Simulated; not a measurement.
Reactions of `BC[SiH2]Cl`.

Computed with an electronic-structure code on PBE0-D4/def2-TZVP structures; ΔE is electronic, products minus reactants. CCSD(T)/CBS adds triple-zeta CCSD(T) − MP2 to the extrapolated MP2 energy (def2 sets, frozen cores). This one scheme is used for every species. Functionals use def2-TZVPP. B3LYP here is the variant with VWN-RPA as its local correlation; programs differ in this. One conformer a species, not always the lowest. Close contacts that the SMILES don't draw, and that count in the energies: H···Al 1.99 Å in `B[NH][AlH][Cl]`.

```tsv
reaction	CCSD/CBS(def2) (kJ/mol)	ωB97M-V (kJ/mol)	B3LYP-D4 (kJ/mol)
`BC[SiH2]Cl` + `O[SiH2]F` → `F[SiH2]O[SiH2]Cl` + `BC`	-104	-98	-105
`BC[SiH2]Cl` + `O[SiH](F)[SiH2]S` → `BC[SiH2]S` + `O[SiH](F)[SiH2]Cl`	7	8	7
`BC[SiH2]Cl` + `[NH2][AlH][Cl]` → `B[NH][AlH][Cl]` + `C[SiH2]Cl`	-103	-107	-104
`BC[SiH2]Cl` + `C[Si](N)(O)F` → `BN[Si](C)(O)F` + `C[SiH2]Cl`	-120	-122	-125
`BC[SiH2]Cl` + `[SiH3]S` → `BC[SiH2]S[SiH3]` + HCl	36	32	32
```

(1) Give the CCSD(T)/CBS values in the same order. (An estimate is asked.)

Largest T1 diagnostic: 0.013, for `O[SiH](F)[SiH2]S`.

## Answers

(1) The calculation gave: -100, 7, -106, -121, 30 kJ/mol.

Wall times of runs on species here: PBE0-D4/def2-TZVP vibrational analysis (12 runs), 1.5 s to 3.4 min each. They ran on 2 to 4 threads of various Arm Neoverse and Intel Xeon processors (where recorded). Some shared hosts; development build.
